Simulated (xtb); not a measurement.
C4H5Si, charge +1, singlet, geometry from GFN2-xTB (a state made from the parent by changing its charge).

Input for xtb:
```
$ xtb mol.xyz --gfn 2 --chrg 1 --alpb toluene --json

# file mol.xyz
10

C      0.21717987    -0.91449073    -0.59601318
C     -0.92228953    -1.40677613    -0.29209703
C     -1.35098049     0.04650264    -0.27540255
C     -0.59871483     1.03462980     0.25880565
Si     1.21657692     0.45676044     0.37111986
H     -1.56751775    -2.25784208    -0.31477728
H     -2.30619325     0.20480184    -0.76405178
H     -0.96352149     2.05258159     0.23580787
H      2.06567927     1.22453648    -0.52124723
H      1.66830616    -0.17791733     1.59683304
```

Problem. What does this run give for the HOMO-LUMO gap, partial charges in atom order?

Solution. 
* **HOMO-LUMO gap**: 2.91 eV
* **partial charges in atom order**: C1 -0.04, C2 0.04, C3 0.03, C4 -0.10, Si5 0.54, H6 0.16, H7 0.14, H8 0.12, H9 0.05, H10 0.06
